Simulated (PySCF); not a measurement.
From results back to the method.

Compound: Ga(NHMe2)H3, C₂H₁₀GaN.
SMILES: `[H][Ga]([H])([H])<-[NH](C)C`

The closed-shell ground state was solved 3 times with PySCF (density fitting, gas phase), always in the pcSseg-1 (pcSseg-2 on Ga) basis (164 functions), with these functionals: B3LYP, PBE and PBE0. Isolated species at its PBE0-D3(BJ)/def2-SVP geometry, gas phase. The calculation is non-relativistic and has no spin–orbit coupling, an omission that weighs most on gallium.

```csv
row,total energy (Eh),HOMO (eV),LUMO (eV),dipole (D)
P,-2061.3648,-6.20,-0.54,4.92
Q,-2061.4214,-7.43,0.27,4.93
R,-2061.9128,-7.23,0.00,4.95
```

Task: Which functional belongs to which row?

Result: P = PBE, Q = PBE0, R = B3LYP. By rising HOMO–LUMO gap: PBE (GGA) 5.66 eV; B3LYP (global hybrid, 20 % exact exchange) 7.23 eV; PBE0 (global hybrid, 25 % exact exchange) 7.70 eV. Total energies of different functionals aren't bounds to one another; each is stationary for its own functional.

Timing: 3 timed runs behind this (inputs of 14 atoms) needed 55 to 88 s of wall time each, on one thread of Intel Xeon at 2.5 GHz. The hosts were shared with other jobs, which can slow a run.
